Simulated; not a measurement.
`C[BH][AlH][AlH2]` + `CC` → `C[CH2][AlH][AlH2]` + `BC`  (formal exchange of groups at the Al–B bond)

Computed with an electronic-structure code on PBE0-D4/def2-TZVP structures; ΔE is electronic, products minus reactants. CBS: MP2 limit from def2 TZ/QZ plus the TZ coupled-cluster correction, frozen cores. This one scheme is used for every species. Functionals use def2-TZVPP. HSE06 is defined as in plane-wave codes. One conformer a species, not always the lowest.

```csv
level,ΔE (eV)
ωB97M-V,-0.16
HSE06,-0.02
MP2/def2-QZVPP,-0.20
HF/CBS(def2),-0.14
```

(1) What does CCSD(T)/CBS give? (Estimate.)

Largest T1 diagnostic among the species: 0.013.

## Answers

(1) The program gave: -0.12 eV. The listed levels differ from it by -0.04, 0.10, -0.08, -0.02 eV.

From BLYP to BHLYP (50 % exact exchange), in def2-TZVPP and without D4, ΔE moves by −0.08 eV. Leaving LDA and LC-ωPBE aside and taking each functional with its dispersion term where it has one, the values, not all of them listed here, spread over 0.17 eV, from ωB97M-V to PBE-D4. At CCSD(T), def2-SVP lies +0.08 eV from the extrapolated value and def2-TZVPP +0.01 eV.

CCSD(T)/CBS has its own doubt, a few kJ/mol and more with outer-core shells, so smaller differences from it don't rank the levels.

Wall times of runs on species here (7 to 12 atoms): CCSD(T)/def2-SVP single point (4 runs), 0.5 to 4.7 s each; CCSD(T)/def2-TZVPP single point (4 runs), 6 s to 11 min each. They ran on 2 threads of Arm Neoverse V1 or Intel Xeon Platinum 8175M (where recorded). Some hosts were shared, and the program was a development build.
